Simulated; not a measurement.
Program: an electronic-structure code. Geometries: PBE0-D4/def2-TZVP. ΔE: electronic, gas phase. CBS: MP2 limit from def2 TZ/QZ plus the TZ coupled-cluster correction, frozen cores. Elements past krypton have def2 core potentials. For In outer-core shells are correlated without core-valence functions, which leaves a few kJ/mol of doubt a bond. Each species was taken in one conformer, which may not be the lowest.

`CN1BC1[SiH3]` + `[CH3][In]([NH2])[OH]` → `[CH3][In]([NH2])[O][SiH3]` + `CN1BC1`  (ligand exchange at the Si–C bond)

`CN1BC1[SiH3]`:

```xyz
13

C     0.306   -1.866   -0.411
N     0.761   -0.525   -0.292
B     1.452    0.586   -0.561
C     0.395    0.595    0.608
Si   -1.277    1.400    0.440
H    -0.771   -1.896   -0.609
H     0.828   -2.359   -1.232
H     0.494   -2.424    0.513
H     2.280    1.081   -1.246
H     0.771    0.497    1.632
H    -2.384    0.587    1.024
H    -1.274    2.716    1.137
H    -1.583    1.610   -1.003
```

`[CH3][In]([NH2])[OH]`:

Cartesian coordinates in Å:
```
C 0.301 -1.870 0.283
In 0.118 0.243 0.107
N -1.239 1.364 -0.887
O 1.359 1.365 1.197
H 0.925 -2.103 1.145
H -0.681 -2.327 0.409
H 0.765 -2.279 -0.615
H -1.021 2.331 -1.076
H -1.723 0.969 -1.680
H 1.196 2.307 1.116
```

`[CH3][In]([NH2])[O][SiH3]`:

```xyz
13

C    -2.617   -0.703   -0.434
In   -0.674   -0.307    0.318
N     0.346   -0.649    2.012
O     0.600    0.461   -1.025
Si    2.138    0.961   -1.040
H    -2.523   -1.292   -1.346
H    -3.103    0.242   -0.677
H    -3.220   -1.244    0.293
H     1.213   -0.145    2.132
H    -0.138   -0.721    2.893
H     2.251    2.324   -1.632
H     2.720    1.030    0.340
H     3.005    0.042   -1.834
```

`CN1BC1`:

Cartesian coordinates in Å:
```
C 0.054 1.375 -0.225
N -0.153 0.030 0.184
B -0.637 -0.993 0.902
C 0.346 -1.265 -0.282
H 1.113 1.645 -0.153
H -0.258 1.517 -1.265
H -0.524 2.049 0.409
H -1.339 -1.294 1.806
H 1.406 -1.465 -0.116
H -0.008 -1.598 -1.260
```

| species | CCSD(T)/CBS(def2) energy (Eh) |
| --- | --- |
| `CN1BC1[SiH3]` | -449.45371 |
| `[CH3][In]([NH2])[OH]` | -361.38627 |
| `[CH3][In]([NH2])[O][SiH3]` | -651.70902 |
| `CN1BC1` | -159.17491 |

**Question.** Work out ΔE.

**Answer.** ΔE = (-651.70902) + (-159.17491) − (-449.45371) − (-361.38627) = -0.04395 Eh = -115.4 kJ/mol.

Largest T1 diagnostic among the species: 0.015.

Leaving LDA and LC-ωPBE aside and taking each functional with its dispersion term where it has one, the values, not all of them listed here, spread over 30.2 kJ/mol, from BHLYP-D4 to revPBE-D4. From BLYP to BHLYP (50 % exact exchange), in def2-TZVPP and without D4, ΔE moves by −16.1 kJ/mol. In def2-TZVPP, CCSD(T) changes the Hartree–Fock value by +22.2 kJ/mol (the triples alone add +3.5 kJ/mol) and MP2 changes it by +21.3 kJ/mol.

Wall times of runs on species here (10 to 13 atoms): revPBE-D4/def2-TZVPP single point (4 runs), 1.4 to 1.9 s each on 2 to 4 threads, plus one NVIDIA H100 GPU for one of the runs; LC-wPBE/def2-TZVPP single point (4 runs), 1.7 to 2.4 s each on 2 to 4 threads, plus one NVIDIA H100 GPU for one of the runs; PBE0-D4/def2-TZVP relaxation (4 runs), 12 to 25 s each on 2 to 4 threads, plus one NVIDIA H100 GPU for one of the runs; PBE0-D4/def2-TZVP vibrational analysis (4 runs), 72 s to 2.5 min each on 2 to 4 threads, plus one NVIDIA H100 GPU for one of the runs. They ran on AMD EPYC 7R13 or Arm Neoverse V2. The hosts and some GPUs were shared, so the times are rough. The program was a development build.
